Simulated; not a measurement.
Reactions of C₂H₆GeSe, SMILES `C=C[Se][GeH3]`.

Calculated with an electronic-structure code (gas phase, PBE0-D4/def2-TZVP geometries, no zero-point term in ΔE). CCSD(T)/CBS is the MP2 limit (def2-TZVPP, def2-QZVPP) plus CCSD(T) − MP2 in def2-TZVPP, frozen cores. Elements past krypton have def2 core potentials. For Ge, I, Se, Sn outer-core shells are correlated without core-valence functions, which leaves a few kJ/mol of doubt a bond. Scalar relativity is left out up to krypton. Each species was taken in one conformer, which may not be the lowest.

Order these by ΔE at CCSD(T)/CBS, lowest first. (Estimate.)
A. `C=C[Se][GeH3]` + `[CH3][Sn]([CH3])([CH3])[I]` → `C=C[Se][Sn]([CH3])([CH3])[CH3]` + `[GeH3][I]`
B. `C=C[Se][GeH3]` + `N[SiH2]S` → `C=CS[SiH2]N` + `[GeH3][SeH]`
C. `C=C[Se][GeH3]` + ethylmethylamine → `C=C[Se]CC` + `C[NH][GeH3]`
D. `C=C[Se][GeH3]` + `C=CCN` → `C=CC[Se]C=C` + `[NH2][GeH3]`
E. `C=C[Se][GeH3]` + `NB[SiH2][SiH3]` → `[SiH3][Se][GeH3]` + `C=C[SiH2]BN`
F. `C=C[Se][GeH3]` + `N=C[SiH2]O` → `C=C[Se]C=N` + `O[SiH2][GeH3]`

E (-94.8 kJ/mol), B (-1.5 kJ/mol), D (+9.3 kJ/mol), A (+18.7 kJ/mol), C (+30.7 kJ/mol), F (+67.9 kJ/mol).

Largest T1 diagnostic: 0.014, for `NB[SiH2][SiH3]`.

Wall times of runs on species here: PBE0-D4/def2-TZVP vibrational analysis (12 runs), 13 s to 4.2 min each. They ran on 2 to 4 threads of various AMD EPYC, Arm Neoverse and Intel Xeon processors (where recorded), plus one NVIDIA H100 GPU for one of the runs. Some shared hosts and GPUs; development build.
